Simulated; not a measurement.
The nickel ion Ni2+, 26 electrons, occupied as [Ar] 3d8. All-electron calculation, scalar-relativistic Kohn-Sham, PBE, spin-polarised, spherical densities, finite nucleus; open shells are filled with parallel spins first; Fermi nuclear charge, rms radius 3.7757 fm. Program: a radial shooting solver on a logarithmic mesh with Libxc functionals.

Radial electron density D(r) = 4 pi r^2 rho(r):

r (bohr)  D(r) (e/bohr)  spin D(r)
0.006029          5.307  -0.000165
0.006798          6.430  -0.000200
0.007665          7.747  -0.000241
0.008642          9.278  -0.000288
0.009822          11.16  -0.000346
0.01107           13.16  -0.000408
0.01249           15.39  -0.000476
0.01408           17.81  -0.000549
0.01587           20.39  -0.000628
0.01804           23.22  -0.000713
0.02034           25.87  -0.000793
0.02293           28.37  -0.000869
0.02586           30.58  -0.000937
0.02916           32.34  -0.000993
0.03314           33.57   -0.00103
0.03736           34.00   -0.00105
0.04212           33.68   -0.00102
0.0475            32.68  -0.000938
0.05355           31.16  -0.000733
0.06086           29.32  -0.000253
0.06862           27.79   0.000686
0.07737           26.89    0.00253
0.08724           26.96    0.00603
0.09836           28.17     0.0124
0.1109            30.43     0.0235
0.126             33.52     0.0438
0.1421            36.30     0.0749
0.1602            38.12      0.123
0.1807            38.27      0.194
0.2037            36.35      0.294
0.2315            32.23      0.440
0.261             27.20      0.618
0.2943            22.16      0.835
0.3318            18.26       1.08
0.3741            16.26       1.35
0.4252            16.30       1.64
0.4794            17.74       1.87
0.5406            19.47       2.03
0.6095            20.47       2.10
0.6872            20.09       2.06
0.781             18.10       1.91
0.8806            15.18       1.69
0.9929            11.84       1.43
1.119             8.662       1.15
1.262             5.985      0.876
1.423             3.939      0.634
1.617             2.410      0.421
1.824             1.463      0.268
2.056            0.8527      0.158
2.318            0.4729     0.0852
2.614            0.2457     0.0416
2.971            0.1112     0.0169
3.35            0.04730    0.00619
3.777           0.01765    0.00187

D(r) has 3 maxima, at r = 0.0377, 0.172, 0.629 bohr, and minima at 0.0818, 0.396 bohr, inside which lie 2.11, 10.77 electrons.

Time and hardware: the calculation behind this took 0.23 s on one thread of Intel Xeon Platinum 8259CL. The host was shared with other jobs.
